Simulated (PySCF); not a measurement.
# Correlation energy of Mg (magnesium, neutral)

[Ne] 3s1 4s1, high-spin 3S determinant (an excited configuration). Computed with PySCF 2.14 in aug-cc-pCVTZ (8s7p5d3f, 75 functions), with no relativity, point nucleus. Frozen: 1s2; 10 electrons correlated.

```
  level  correlation energy (mhartree)
   CCSD                        -271.70
    (T)                          -2.30
CCSD(T)                        -274.00
```

Diagnostics: T1 = 0.0090, D1 = 0.0385, largest double amplitude 0.055.

Q: Is a single reference adequate?

A: Yes: T1 lies below 0.03 and no double amplitude reaches 0.07.

Cost: the PySCF run behind this needed 21 s of wall time on one thread of Arm Neoverse V1. The host was shared with other jobs, which can slow a run. Work shared with other runs, such as the integrals, isn't counted.
